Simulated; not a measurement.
Results of a calculation; reference values are marked as such.
Species: Fm5+. Configuration: [Rn] 5f9. Code: a radial shooting solver on a logarithmic mesh with Libxc functionals. Model: Dirac Kohn-Sham, BLYP, spin-unpolarised, spherical densities, point nucleus; open shells are shared between the two j in proportion to 2j + 1.

Radial electron density D(r) = 4 pi r^2 rho(r):

```
   r/bohr * D(r) (the largest magnitude, 197, reaches the edge; | marks zero)
 0.001043 |          *
 0.001205 |            *
 0.001392 |              *
 0.001607 |                 *
 0.001871 |                    *
 0.002161 |                       *
 0.002495 |                          *
 0.002882 |                             *
 0.003328 |                                 *
 0.003844 |                                    *
 0.004475 |                                       *
 0.005168 |                                          *
 0.005968 |                                            *
 0.006892 |                                             *
  0.00796 |                                             *
 0.009193 |                                            *
   0.0107 |                                          *
  0.01236 |                                        *
  0.01427 |                                       *
  0.01648 |                                       *
  0.01904 |                                        *
  0.02216 |                                           *
   0.0256 |                                               *
  0.02956 |                                                   *
  0.03414 |                                                      *
  0.03943 |                                                      *
  0.04553 |                                                   *
  0.05301 |                                               *
  0.06122 |                                            *
   0.0707 |                                             *
  0.08165 |                                                *
  0.09429 |                                                    *
   0.1089 |                                                      *
   0.1268 |                                                 *
   0.1464 |                                         *
   0.1691 |                                   *
   0.1953 |                                   *
   0.2255 |                                      *
   0.2625 |                                        *
   0.3032 |                                   *
   0.3502 |                           *
   0.4044 |                   *
    0.467 |              *
   0.5394 |              *
   0.6279 |             *
   0.7252 |           *
   0.8375 |         *
   0.9672 |      *
    1.117 |     *
     1.29 |   *
    1.502 |  *
    1.734 | *
    2.003 |*
    2.313 *
    2.672 *
    3.085 *
    3.592 *
    4.148 *
    4.791 *
```

D(r) has 4 maxima, at r = 0.00741, 0.0370, 0.105, 0.254 bohr, and minima at 0.0160, 0.0653, 0.183 bohr, inside which lie 2.12, 10.77, 30.23 electrons.

The run behind this took 0.22 s of wall time on one thread (processor not recorded).
